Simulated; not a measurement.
Geometry optimisation, RKS PBE0/def2-SVP.

Input file:

```yaml
crystal:
  periodic: [false, false, false]
  atoms:
    - { symbol: O, position_ang: [-1.42054, 1.49293, -0.61379] }
    - { symbol: C, position_ang: [-0.10693, 1.63072, -0.22795] }
    - { symbol: Si, position_ang: [0.98021, 0.29853, 0.24779] }
    - { symbol: Al, position_ang: [0.14952, -1.94009, 0.28149] }
    - { symbol: H, position_ang: [-1.67538, 0.56362, -0.58065] }
    - { symbol: H, position_ang: [0.17058, 2.67456, -0.26689] }
    - { symbol: H, position_ang: [2.29495, 0.87544, 0.58923] }
    - { symbol: H, position_ang: [0.99423, -3.194, 0.69844] }
    - { symbol: H, position_ang: [-1.29001, -2.43703, -0.09106] }
basis:
  gaussian: { orbitals: def2-SVP }
hamiltonian:
  xc: pbe0
relax:
  f_tol: 0.015
  max_steps: 40
output:
  orbitals: {}
```

Launched with:

```bash
$ dft run input.yaml --threads 1 --pin off --max-ram 2048MiB --backend cpu --events-out ev --progress --plain --runs-dir out
```

Where does it end, and by what steps?

The run converged. After 13 steps the energy has fallen by 0.183 eV; H9 moved furthest, 0.50 Å.

```csv
step,energy less start (eV),largest force component (eV/Å),accepted
0,0.0000,1.773,yes
1,-0.1550,0.933,yes
2,-0.1678,0.335,yes
3,-0.1735,0.314,yes
4,-0.1774,0.133,yes
5,-0.1795,0.038,yes
6,-0.1808,0.028,yes
7,-0.1816,0.027,yes
8,-0.1825,0.026,yes
9,-0.1828,0.055,yes
10,-0.1830,0.049,yes
11,-0.1831,0.034,yes
12,-0.1831,0.019,yes
13,-0.1832,0.008,yes
```

```xyz
9
Properties=species:S:1:pos:R:3
O -1.426 1.348 -0.597
C -0.156 1.508 -0.231
Si 1.040 0.293 0.277
Al 0.202 -1.915 0.296
H -1.670 0.411 -0.557
H 0.116 2.573 -0.277
H 2.345 0.932 0.597
H 0.977 -3.240 0.694
H -1.333 -1.946 -0.166
```

Whether the end is a true minimum wasn't checked by a vibrational analysis.

The run took 55 s on 1 thread of Arm Neoverse V2 (shared host), peak memory 0.18 GiB.
